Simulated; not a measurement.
The numbers below are computed, except where a source is named.
The gadolinium ion Gd17+, configuration [Kr] 4d10 4f1 (the NIST ground configuration).

Code: a radial shooting solver on a logarithmic mesh with Libxc functionals. Model: Dirac Kohn-Sham, BLYP, spin-unpolarised, spherical densities, finite nucleus; open shells fill j = l - 1/2 first; Fermi nuclear charge, rms radius 5.1569 fm.

Energy parts (eV):
| part | energy |
|---|---|
| total | -304357.94 |
| kinetic | 332076.72 |
| electron-nucleus | -728750.81 |
| Hartree | 98751.64 |
| exchange-correlation | -6435.49 |

Orbitals (lengths in bohr, moments of r in powers of bohr; r(max) is where P^2 peaks):
orbital  occ.  eigenvalue (eV)      <r^4>      <r^2>  <1/r>   r(max)  small-component weight
1s1/2       2        -50440.79  1.141e-06  0.0006549  71.65  0.01392                5.68e-02
2s1/2       2        -8652.335  0.0001810    0.01022  17.09  0.07918                1.26e-02
2p1/2       2        -8236.330  0.0001119   0.007418  17.07  0.05981                1.26e-02
2p3/2       4        -7540.365  0.0001470   0.008653  15.09  0.06564                1.17e-02
3s1/2       2        -2225.691   0.006989    0.06802  6.236   0.2245                3.98e-03
3p1/2       2        -2045.411   0.006349    0.06334  6.151   0.2117                3.92e-03
3p3/2       4        -1902.373   0.007769    0.07034  5.650   0.2240                3.67e-03
3d3/2       4        -1590.677   0.005614    0.05615  5.524   0.1780                3.54e-03
3d5/2       6        -1559.548   0.005974    0.05809  5.400   0.1815                3.47e-03
4s1/2       2        -742.0578     0.1513     0.3257  2.688   0.5095                1.35e-03
4p1/2       2        -670.6272     0.1654     0.3371  2.596   0.5121                1.29e-03
4p3/2       4        -635.9267     0.1967     0.3683  2.433   0.5362                1.20e-03
4d3/2       4        -517.0613     0.2370     0.3941  2.261   0.5368                1.07e-03
4d5/2       6        -510.3325     0.2490     0.4043  2.223   0.5441                1.05e-03
4f5/2       1        -366.6491     0.3285     0.4368  1.939   0.5006                8.10e-04
4f7/2       0        -365.3451     0.3345     0.4412  1.927   0.5034                8.03e-04

The highest occupied level is 4f5/2 at -366.65 eV. The electron density at the nucleus is 6.283e+05 e/bohr^3. The density falls to 0.001 e/bohr^3 at r = 1.63 bohr. For comparison, the ionisation energy in NIST's Atomic Spectra Database is 384 eV (theoretical). In exact Kohn-Sham theory the highest level is minus the ionisation energy, but local and semilocal functionals leave it too shallow, through self-interaction and a potential that decays too fast; potentials with the right tail come closer.

Beside tabulated values, note that spin-unpolarised runs miss the spin-polarisation part of the exchange energy of open shells.

Run time: the run behind this took 0.12 s of wall time on one thread (processor not recorded).
